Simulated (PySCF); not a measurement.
C2H12OSi3. Atoms are numbered in the order given.

```xyz
18

C     -1.0810    -1.7937    -0.0024
C     -0.9880    -0.3053    -0.3270
Si    -2.6811     0.5342    -0.5991
O     -0.3703     0.4327     0.7308
Si     1.2397     0.3358     1.1878
Si     2.6273     0.0466    -0.6987
H     -1.6494    -1.9558     0.9270
H     -0.0788    -2.2354     0.1330
H     -1.5795    -2.3436    -0.8165
H     -0.3975    -0.1823    -1.2593
H     -3.3978    -0.1270    -1.7318
H     -3.4999     0.4027     0.6393
H     -2.4780     1.9741    -0.9212
H      1.5540     1.6120     1.8864
H      1.4794    -0.7893     2.1447
H      2.3695    -1.2707    -1.3554
H      2.3929     1.1260    -1.7038
H      4.0589     0.0883    -0.2737
```
Charge 0, spin multiplicity 1.

Coordinates come from a B3LYP-D3(BJ)/def2-SVP optimisation. The structure was generated by enumeration; whether it is a known compound was not checked. Other conformers were not sampled.

Level of theory: M06-2X/def2-TZVP (PySCF).

ESP charges are fitted to the potential on shells at 1.4 to 2.0 van der Waals radii. Atomic charges (e):

```tsv
atom	ESP fit	meta-Löwdin	Löwdin	IAO
C1	-0.64	-0.33	…	-0.42
C2	0.30	-0.08	-0.49	-0.16
Si3	0.09	0.51	0.30	0.66
O4	-0.38	-0.64	0.06	-0.67
Si5	0.34	0.66	…	0.76
Si6	0.00	0.18	…	0.27
H7	0.19	0.11	0.13	0.14
H8	0.17	0.11	0.12	0.14
H9	0.17	0.12	0.13	0.14
H10	0.05	0.09	…	0.12
H11	-0.05	-0.10	-0.04	-0.14
H12	-0.02	-0.09	-0.03	-0.12
H13	-0.03	-0.09	-0.03	-0.12
H14	-0.05	-0.09	-0.03	-0.12
H15	-0.07	-0.12	-0.04	-0.15
H16	-0.03	-0.08	…	-0.11
H17	-0.02	-0.08	…	-0.11
H18	-0.02	-0.07	…	-0.10
```

### Question
Fill in the missing entries. (The exact figures need the calculation; the answer reports its results.)

### Answer

- C1, Löwdin: -0.31
- Si5, Löwdin: 0.08
- Si6, Löwdin: 0.11
- H10, Löwdin: 0.14
- H16, Löwdin: -0.03
- H17, Löwdin: -0.03
- H18, Löwdin: -0.03

Computed Mayer and Wiberg (Löwdin basis) orders of the bonds:
```tsv
bond	Mayer	Wiberg
C1–C2	0.94	1.29
C2–Si3	0.96	1.07
C2–O4	0.86	1.42
O4–Si5	1.10	1.52
Si5–Si6	0.93	1.13
C1–H7	0.96	0.90
C1–H8	0.96	0.89
C1–H9	0.97	0.89
C2–H10	0.96	0.82
Si3–H11	0.95	0.95
Si3–H12	0.96	0.95
Si3–H13	0.97	0.95
Si5–H14	0.96	0.94
Si5–H15	0.94	0.94
Si6–H16	0.95	0.96
Si6–H17	0.95	0.96
Si6–H18	0.96	0.96
```
